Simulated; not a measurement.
The titanium ion Ti2+, configuration [Ar] 3d1.5 4f0.5 (fractional occupations, a model configuration). Calculated with a radial shooting solver on a logarithmic mesh with Libxc functionals: Dirac Kohn-Sham, exchange-only B88, spin-unpolarised, spherical densities, finite nucleus; open shells fill j = l - 1/2 first; Fermi nuclear charge, rms radius 3.5921 fm.

Unscreened Slater integrals over Kohn-Sham orbitals (cm^-1). Large and small components are both included. Empty in this configuration: 3d5/2.

| integral | value |
|---|---|
| F0(4f5/2,4f5/2) | 29597 |
| F2(4f5/2,4f5/2) | 16419 |
| F4(4f5/2,4f5/2) | 10942 |
| F0(4f5/2,3d3/2) | 37072 |
| F2(4f5/2,3d3/2) | 3595.5 |
| G1(4f5/2,3d3/2) | 1161.0 |
| G3(4f5/2,3d3/2) | 659.59 |
| F0(4f5/2,3p3/2) | 37122 |
| F2(4f5/2,3p3/2) | 2270.9 |
| G2(4f5/2,3p3/2) | 229.45 |
| G4(4f5/2,3p3/2) | 147.04 |
| F0(4f5/2,3p1/2) | 37123 |
| G2(4f5/2,3p1/2) | 222.68 |
| F0(4f5/2,3d5/2) | 37071 |
| F2(4f5/2,3d5/2) | 3608.9 |
| F4(4f5/2,3d5/2) | 1079.5 |
| G1(4f5/2,3d5/2) | 1169.3 |
| G3(4f5/2,3d5/2) | 664.35 |
| G5(4f5/2,3d5/2) | 453.62 |
| F0(3d3/2,3d3/2) | 149510 |
| F2(3d3/2,3d3/2) | 69346 |
| F0(3d3/2,3p3/2) | 164620 |
| F2(3d3/2,3p3/2) | 77770 |
| G1(3d3/2,3p3/2) | 97035 |
| G3(3d3/2,3p3/2) | 58462 |
| F0(3d3/2,3p1/2) | 165130 |
| G1(3d3/2,3p1/2) | 97304 |
| F0(3d3/2,3d5/2) | 149350 |
| F2(3d3/2,3d5/2) | 69276 |
| G2(3d3/2,3d5/2) | 69246 |
| G4(3d3/2,3d5/2) | 43117 |
| F0(3p3/2,3p3/2) | 184520 |
| F2(3p3/2,3p3/2) | 92627 |
| F0(3p3/2,3p1/2) | 185190 |
| G2(3p3/2,3p1/2) | 92914 |
| F0(3p3/2,3d5/2) | 164410 |
| F2(3p3/2,3d5/2) | 77663 |
| G1(3p3/2,3d5/2) | 96918 |
| G3(3p3/2,3d5/2) | 58389 |
| F0(3p1/2,3p1/2) | 185860 |
| F0(3p1/2,3d5/2) | 164920 |
| G3(3p1/2,3d5/2) | 58488 |
| F0(3d5/2,3d5/2) | 149180 |
| F2(3d5/2,3d5/2) | 69206 |
| F4(3d5/2,3d5/2) | 43092 |

The calculation behind this needed 0.19 s on one thread (processor not recorded).
